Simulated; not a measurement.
Cu+, configuration [Ar] 3d10.

All-electron calculation, scalar-relativistic Kohn-Sham, TASK exchange with Perdew-Wang LDA correlation, spin-unpolarised, spherical densities, finite nucleus; meta-GGA in the generalised Kohn-Sham scheme; Fermi nuclear charge, rms radius 3.8823 fm. Program: a radial shooting solver on a logarithmic mesh with Libxc functionals.

Energy parts (eV):
total: -45013.464
kinetic: 45667.233
electron-nucleus: -108208.111
Hartree: 19353.608
exchange-correlation: -1826.193

Orbitals (lengths in bohr, moments of r in powers of bohr; r(90%) holds 90 % of the orbital's charge):
| orbital | occ. | eigenvalue (eV) | <r^2> | <r^4> | <r> | r(90%) |
|---|---|---|---|---|---|---|
| 1s | 2 | -8887.522 | 0.003669 | 0.00003469 | 0.05221 | 0.0933 |
| 2s | 2 | -1081.911 | 0.06545 | 0.007474 | 0.2354 | 0.365 |
| 2p | 6 | -934.1323 | 0.05239 | 0.005572 | 0.2066 | 0.338 |
| 3s | 2 | -127.1929 | 0.5957 | 0.5860 | 0.7170 | 1.08 |
| 3p | 6 | -83.2574 | 0.6752 | 0.8194 | 0.7547 | 1.17 |
| 3d | 10 | -13.0107 | 1.331 | 5.485 | 0.9886 | 1.75 |

The highest occupied level is 3d at -13.011 eV. The electron density at the nucleus is 2.239e+04 e/bohr^3 (large components only). The density falls to 0.001 e/bohr^3 at r = 3.22 bohr. Summed over all electrons, <r^2> = 19.01 bohr^2, which gives a Langevin (diamagnetic) susceptibility term of -15.1 x 10^-6 cm^3/mol. For comparison, the ionisation energy in NIST's Atomic Spectra Database is 20.292 eV (measured). In exact Kohn-Sham theory the highest level is minus the ionisation energy, but local and semilocal functionals leave it too shallow, through self-interaction and a potential that decays too fast; potentials with the right tail come closer.

Empty levels of this run are not shown, since the potential may be unsettled where no density lies.

Time and hardware: the calculation behind this took 0.16 s of wall time on one thread (processor not recorded).
